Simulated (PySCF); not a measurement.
**Levels of Fr⁵⁸⁺ from EOM-EA-GCCSD**

Reference: closed-shell Fr⁵⁹⁺, [Ar] 3d10; one electron is added. Calculated with PySCF 2.14, two-component X2C-1e with screened spin-orbit coupling, an even-tempered Gaussian basis (17 s from 6.3 bohr⁻², ratio 2.6; 15 p from 8.2 bohr⁻², ratio 2.6; 10 d from 8.2 bohr⁻², ratio 2.6; 5 f from 8.4 bohr⁻², ratio 2.8); frozen [Ar]; the 96 highest virtual spinors dropped; of the others 70 kept and the rest restored at second order. No Breit or QED terms. Binding energies in eV.

```
level  Koopmans
4s1/2    3903.1
4p1/2    3770.5
4p3/2    3523.2
```

**Question.** How does correlation move these levels?

**Answer.** 4s1/2: second order 3904.7, EOM-CCSD 3904.7; 4p1/2: second order 3772.0, EOM-CCSD 3772.0; 4p3/2: second order 3524.5, EOM-CCSD 3524.5.

For comparison, the ionisation energy of Fr⁵⁸⁺ is 3907 ± 4 eV (semi-empirical (NIST evaluation); NIST Atomic Spectra Database, ionization energies).

Cost: the PySCF run behind this needed 10 s (wall time) on one thread of Arm Neoverse V2. The host was shared with other jobs. Work shared with other runs, such as the integrals, isn't counted.
